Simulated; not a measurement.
Dy(CH2SiH3)3 (C₃H₁₅DySi₃). Charge 0, multiplicity 6. Geometry PBE-D4/def2-SVP, basis def2-TZVP.

```xyz
22

Dy   -0.1041   -0.1337    0.3574
C     0.7693   -1.3717   -1.4688
Si    0.3379   -2.9801   -0.6756
H     0.1650   -1.1542   -2.3763
H     1.8478   -1.2537   -1.7014
H    -0.4103   -2.5371    0.6372
H    -0.6803   -3.8810   -1.3218
H     1.4835   -3.7879   -0.1296
C    -1.9060    1.0914   -0.4662
Si   -1.5122    1.7458   -2.1746
H    -2.8803    0.5522   -0.4660
H    -1.9874    1.9457    0.2502
H    -0.0433    2.1251   -2.2460
H    -1.7340    0.6799   -3.2209
H    -2.2811    2.9756   -2.6091
C     1.4374    1.3213    1.4401
Si    1.1296    0.5446    3.0850
H     2.4818    1.1950    1.0821
H     1.1652    2.3974    1.4042
H     0.4021    1.3569    4.1220
H     0.0805   -0.5833    2.7553
H     2.2391   -0.2480    3.7228
```

```
run  HOMO (eV)  LUMO (eV)
  A      -7.66      -0.73
  B      -5.38      -4.70
  C      -4.90      -4.78
  D      -5.67      -3.98
  E      -6.63      -1.49
```

In the def2 sets Dy takes a core potential; there is no spin–orbit coupling. With an open 4f shell the SCF may have ended on a state above the lowest.

HOMO and LUMO are taken over both spins.

Problem. The runs used BHLYP, LDA (SPW92), PBE, PBE0, r2SCAN. Estimate which is which.

Solution. A BHLYP (50 % exact exchange); B PBE (0 % exact exchange); C LDA (SPW92) (0 % exact exchange); D r2SCAN (0 % exact exchange); E PBE0 (25 % exact exchange). Exact exchange lowers occupied and raises empty levels; among semilocal functionals meta-GGAs tend to open the gap a little, and such runs are hard to tell apart. The gap grows from 0.12 eV (LDA (SPW92)) to 6.93 eV (BHLYP).

Cost: 5 timed runs behind this (inputs of 22 atoms) needed 41 s to 7.7 min of wall time each (median 5.8 min), on 4 threads of Arm Neoverse V2. For example: PBE-D4/def2-TZVP single point, 3.4 min. Launch command: `dft run in.yaml --threads 4 --pin off --events-out ev --progress --plain --max-ram 6963MiB`. The hosts were shared, and the program was a development build.
